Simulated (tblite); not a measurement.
All values are computed: GFN2-xTB (tblite) harmonic vibrations without scaling, gas phase. Errors from tens to a few hundred cm⁻¹ against measured bands are possible. Modes of hydrogen on phosphorus, silicon and sulfur can be 10 to 20 % off. One conformer each. Thermal functions are those of the rigid rotor and harmonic oscillator, without mixing of conformers.

Question: Order these by their zero-point energy, highest first (kJ/mol).
A. `CC(C)(C)[C@H]([SiH3])/C(F)=C/F`
B. `C#C[C@@H]1C[SiH2][SiH2][C@@H](F)[SiH2]1`
C. `CC(F)(F)[Si@@H](S)S[SiH3]`
D. `CC(=O)[P@@H](=S)CC(C)C`
E. `C#C[Si@@H]1C[SiH2]C[Si@@H](C#N)C1`

Answer: A (496.2), D (464.7), E (371.3), B (344.3), C (243.8).

```tsv
SMILES	atoms	mass (u)	symmetry number	modes under 300 cm⁻¹	ZPE (kJ/mol)	S translation (J/(mol K))	S rotation	S vibration	S	Cp
CC(C)(C)[C@H]([SiH3])/C(F)=C/F	24	164.08	1	11	496.2	164.2	122.3	109.2	395.7	159.2
CC(=O)[P@@H](=S)CC(C)C	22	164.04	1	11	464.7	164.2	122.5	122.4	409.1	147.0
C#C[Si@@H]1C[SiH2]C[Si@@H](C#N)C1	21	181.02	1	12	371.3	165.4	125.9	125.3	416.6	168.5
C#C[C@@H]1C[SiH2][SiH2][C@@H](F)[SiH2]1	20	174.02	1	9	344.3	164.9	123.4	101.9	390.1	156.2
CC(F)(F)[Si@@H](S)S[SiH3]	16	189.96	1	11	243.8	166.0	123.6	126.7	416.3	155.5
```

Entropies and Cp are for 200 K and 1 bar.

Time and hardware: 4 of the runs behind this (GFN2-xTB harmonic vibrations; inputs of 16 to 24 atoms) took 1.1 to 2.2 s of wall time each, on one thread of various Arm Neoverse and Intel Xeon processors. The hosts were shared with other jobs, which can slow a run.
